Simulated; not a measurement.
Results of a calculation; reference values are marked as such.
Task: The mean radii <r> (bohr) of the occupied orbitals of an atom or ion are listed with their occupations. Level of theory: scalar-relativistic Kohn-Sham, SCAN, spin-polarised, spherical densities, finite nucleus; meta-GGA in the generalised Kohn-Sham scheme; Fermi nuclear charge, rms radius of each element as measured or else 0.836 A^(1/3) + 0.57 fm (a radial shooting solver on a logarithmic mesh with Libxc functionals).

| orbital | occ. | <r> |
|---|---|---|
| 1s up | 1 | 0.009467 |
| 1s down | 1 | 0.009467 |
| 2s up | 1 | 0.03977 |
| 2s down | 1 | 0.03977 |
| 2p up | 3 | 0.04059 |
| 2p down | 3 | 0.04059 |
| 3s up | 1 | 0.1041 |
| 3s down | 1 | 0.1041 |
| 3p up | 3 | 0.1144 |
| 3p down | 3 | 0.1144 |
| 3d up | 5 | 0.1060 |
| 3d down | 5 | 0.1060 |
| 4s up | 1 | 0.2221 |
| 4s down | 1 | 0.2221 |
| 4p up | 3 | 0.2508 |
| 4p down | 3 | 0.2508 |
| 4d up | 5 | 0.2594 |
| 4d down | 5 | 0.2594 |
| 4f up | 7 | 0.2459 |
| 4f down | 7 | 0.2459 |
| 5s down | 1 | 0.4379 |
| 5s up | 1 | 0.4379 |
| 5p down | 3 | 0.5078 |
| 5p up | 3 | 0.5077 |
| 5d down | 5 | 0.5708 |
| 5d up | 5 | 0.5707 |
| 6s down | 1 | 0.8874 |
| 6s up | 1 | 0.8860 |
| 5f up | 7 | 0.6719 |
| 5f down | 7 | 0.6719 |
| 6p down | 3 | 1.110 |
| 6p up | 3 | 1.108 |
| 6d down | 5 | 1.533 |
| 6d up | 5 | 1.552 |
| 7s up | 1 | 2.193 |
| 7s down | 1 | 2.156 |
| 7p up | 2 | 3.546 |

Name the element and its charge. Open shells, if any, are filled with parallel spins first.

Result: Z = 114, flerovium, charge 0: Fl in [Rn] 5f14 6d10 7s2 7p2. The 1s radius gives Z: for a bare nucleus <r> = (2 gamma + 1)/(2Z) with gamma = sqrt(1 - (Z/c)^2), 0.009254 bohr for Z = 114, and screening makes it slightly larger (0.009467 here). The occupations add up to 114, and the charge is Z minus that.

Time and hardware: the run behind this needed 0.33 s on one thread (processor not recorded).
